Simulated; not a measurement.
GeHMe2Br (C₂H₇BrGe). Total charge 0; singlet. Geometry relaxed at B3LYP-D4/def2-SVP.

```xyz
11

Ge   -0.6286   -0.1406    0.2776
H    -1.5200    0.3605    1.4344
C     1.0406   -0.9264    0.9322
H     0.8276   -1.7512    1.6271
H     1.6333   -0.1603    1.4570
H     1.6265   -1.3159    0.0868
C    -0.3298    1.2493   -1.0680
H    -1.2901    1.6237   -1.4506
H     0.2510    0.8380   -1.9065
H     0.2287    2.0874   -0.6216
Br   -1.8392   -1.8646   -0.7684
```

Problem. Estimate the harmonic wavenumbers at RKS B3LYP-D4/def2-SVP (unscaled). Is this a minimum?

Solution. 128, 133, 139, 156, 177, 286, 580, 607, 617, 663, 757, 842, 854, 858, 1254, 1260, 1426, 1432, 1432, 1442, 2117, 3038, 3039, 3137, 3138, 3153, 3153 cm⁻¹. Yes, no mode is imaginary beyond noise. Zero-point energy 214.2 kJ/mol. It took 91 s on 4 threads of Arm Neoverse V2 on a shared host.
